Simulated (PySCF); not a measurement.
Compound: C₅H₁₃N₂ (doublet state).
Cartesian coordinates in Å at the GFN2-xTB level; atoms count from 1:
```xyz
20
C5H13N2 angstrom
C     -0.6812    1.5557    1.6382
C     -0.1828    1.4432    0.1872
C      0.1971    0.0567   -0.1854
C     -0.6697   -0.7289   -1.1020
N     -2.0683   -0.6920   -0.6546
C      1.3789   -0.5912    0.4453
N      2.0793   -1.4537   -0.5069
H     -0.9181    2.5905    1.8736
H      0.0775    1.2053    2.3342
H     -1.5768    0.9553    1.7666
H     -0.9760    1.7832   -0.4789
H      0.6799    2.1123    0.0777
H     -0.6657   -0.2776   -2.1056
H     -0.2633   -1.7471   -1.1906
H     -2.1487   -1.1554    0.2448
H     -2.6554   -1.1926   -1.3138
H      2.0276    0.1876    0.8835
H      1.0665   -1.2518    1.2719
H      2.4098   -0.9044   -1.2933
H      2.8842   -1.8845   -0.0646
```

The hyperfine couplings belong to this conformer and change with its torsions.

Identity: `C(C)[C](CN)CN` [radical].

The calculation used PySCF, UKS B3LYP, pcH-1 on C H N, non-relativistic, mean-field spin-orbit, GIAO. The structure is a single GFN2-xTB conformer in the gas phase; no vibrational or solvent corrections. Couplings are sensitive to structure, and on GFN2-xTB geometries they can be far from those on DFT ones. No stability test was run, so a lower SCF solution isn't excluded.

The largest Mulliken spin populations are on C3 (+0.98), C6 (-0.08), C4 (-0.08) and C2 (-0.08). C3 is the only atom above +0.15. The angles at C3 add up to 359.8°, so it is planar.

Q: List the C–H protons on four-coordinate carbons next to a three-coordinate spin centre, with their couplings and θ (C–H bond against the normal to the plane of the centre's neighbours, projected along the bond that joins the two).

A: 
| β H | on | centre | θ (°) | cos²θ | a (G) |
| --- | --- | --- | --- | --- | --- |
| H11 | C2 | C3 | 79 | 0.03 | +2.43 |
| H12 | C2 | C3 | 40 | 0.59 | +25.31 |
| H13 | C4 | C3 | 26 | 0.81 | +35.88 |
| H14 | C4 | C3 | 88 | 0.00 | +2.78 |
| H17 | C6 | C3 | 74 | 0.08 | +8.27 |
| H18 | C6 | C3 | 11 | 0.96 | +43.91 |

Fitting the Heller–McConnell form a = ρ(B0 + B2 cos²θ), with Mulliken ρ = 0.98, gives B0 = 2.7 G and B2 = 42.3 G, with a largest miss of 2.4 G. By this fit the coupling would be 44.2 G at θ = 0° and 2.6 G at 90°.

Couplings in gauss use g_iso = 2.0025.

Run time: the PySCF run behind this (20 atoms in its input) needed 82 s of wall time on one thread of Arm Neoverse V1, with a peak memory of 1.1 GiB. The host was shared, so the time is rough.
